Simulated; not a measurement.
A set of 12 reactions (group exchange), with CCSD(T)/CBS values in kJ/mol:

| reaction | ΔE |
| --- | --- |
| `C#[C][AlH][F]` + `[NH2][ZnH]` → `[NH2][Zn][AlH][F]` + `C#C` | 28.3 |
| `CO[SiH2]C` + `C=C[SiH](O)O` → `C[SiH2][SiH](O)O` + `C=COC` | 160.7 |
| `[SnH3]/[CH]=[C]1\[CH2][AlH]1` + `NC=O` → `N[C](=O)[SnH3]` + `C=[C]1[CH2][AlH]1` | 18.0 |
| `C[Se]B(O)O` + `[F][AlH2]` → `C[Se][AlH][F]` + `OBO` | -67.5 |
| `F[SiH2][O][GeH3]` + `C#CCO` → `C#C[CH](O)[GeH3]` + `O[SiH2]F` | 58.4 |
| `C[Te][SiH](N)F` + `OBO` → `C[Te]B(O)O` + `N[SiH2]F` | 16.8 |
| `N[Si](O)(O)C=O` + `C=C` → `C=C[Si](N)(O)O` + `C=O` | -15.8 |
| `CCO[SiH](C)F` + `BOC` → `BOCCC` + `C[SiH](O)F` | -56.7 |
| `O[SiH]([SiH3])[TeH]` + `[CH3][AlH][Br]` → `[CH3][Al]([SiH3])[Br]` + `O[SiH2][TeH]` | -5.5 |
| `CC[SiH]([SiH3])Cl` + `BC=O` → `B[SiH]([SiH3])Cl` + `CCC=O` | 15.4 |
| `C=NB(F)Br` + `FC/C=C/Br` → `FB(Br)Br` + `C=N/C=C/CF` | -21.0 |
| `O[SiH2]/C=C/[SeH]` + `CNCO` → `CNC[SeH]` + `O/C=C/[SiH2]O` | -2.5 |

Gas-phase electronic energies from the program, PBE0-D4/def2-TZVP geometries. CBS: MP2 limit from def2 TZ/QZ plus the TZ coupled-cluster correction, frozen cores. This one scheme is used for every species. Double bonds are as drawn, so ΔE can hold a change between cis and trans. DFT in def2-TZVPP. B3LYP here is the variant with VWN-RPA as its local correlation; programs differ in this. def2 core potentials past Kr. For Br, Ge, Se, Sn, Te outer-core shells are correlated without core-valence functions, which leaves a few kJ/mol of doubt a bond. Scalar relativity is left out up to krypton. One conformer a species, not always the lowest.

Q: Give the mean, mean absolute and largest difference (level minus CCSD(T)/CBS, kJ/mol) for: r2SCAN-D4, PBE0-D4, ωB97X-V, ωB97M-V, PBE, PBE0, B3LYP, SCS-MP2/def2-TZVPP, CCSD(T)/def2-TZVPP, HF/def2-QZVPP, MP2/def2-QZVPP, SCS-MP2/def2-QZVPP, HF/CBS(def2), CCSD/CBS(def2). (Best estimate.)

A: the program gave:
| level | mean | mean absolute | largest |
| --- | --- | --- | --- |
| r2SCAN-D4 | -1.2 | 3.6 | -15.3 |
| PBE0-D4 | -3.3 | 4.7 | -25.0 |
| ωB97X-V | -0.2 | 3.9 | -11.9 |
| ωB97M-V | 0.7 | 2.6 | -4.7 |
| PBE | -5.1 | 7.7 | -37.2 |
| PBE0 | -4.2 | 5.4 | -25.2 |
| B3LYP | -0.7 | 5.7 | -10.9 |
| SCS-MP2/def2-TZVPP | 2.8 | 4.4 | 10.9 |
| CCSD(T)/def2-TZVPP | 0.3 | 2.4 | 5.3 |
| HF/def2-QZVPP | 3.2 | 9.3 | 34.5 |
| MP2/def2-QZVPP | 2.0 | 3.7 | 9.0 |
| SCS-MP2/def2-QZVPP | 2.8 | 3.6 | 9.7 |
| HF/CBS(def2) | 3.2 | 9.3 | 34.8 |
| CCSD/CBS(def2) | 0.3 | 1.6 | -5.1 |

The largest T1 diagnostic in the set is 0.021, for `BC=O` (customary mark 0.02).

CCSD(T)/CBS is a level of theory with its own doubt, and the functionals carry their triple-zeta basis error, so these figures describe this set and don't rank the functionals.

Wall-clock times of runs on species here (4 to 15 atoms): PBE0-D4/def2-TZVPP single point (47 runs), 0.3 to 7 s each on 2 to 4 threads, plus one NVIDIA H100 GPU for 4 of the runs; B97M-V/def2-TZVPP single point (31 runs), 0.85 to 16 s each on 2 to 4 threads; CCSD(T)/def2-QZVPP single point (7 runs), 4.2 to 23 s each on 2 to 4 threads, plus one NVIDIA H100 GPU for 4 of the runs; wB97M-V/def2-TZVPP single point (47 runs), 0.9 to 25 s each on 2 to 4 threads, plus one NVIDIA H100 GPU for 4 of the runs; PBE0-D4/def2-TZVP relaxation (47 runs), 1.4 s to 2.4 min each on 2 to 4 threads, plus one NVIDIA H100 GPU for 6 of the runs; PBE0-D4/def2-TZVP vibrational analysis (31 runs), 3 s to 3.9 min each on 2 to 4 threads. They ran on various AMD EPYC, Arm Neoverse and Intel Xeon processors (where recorded). Some hosts and some GPUs were shared, so the times are rough. The program was a development build.
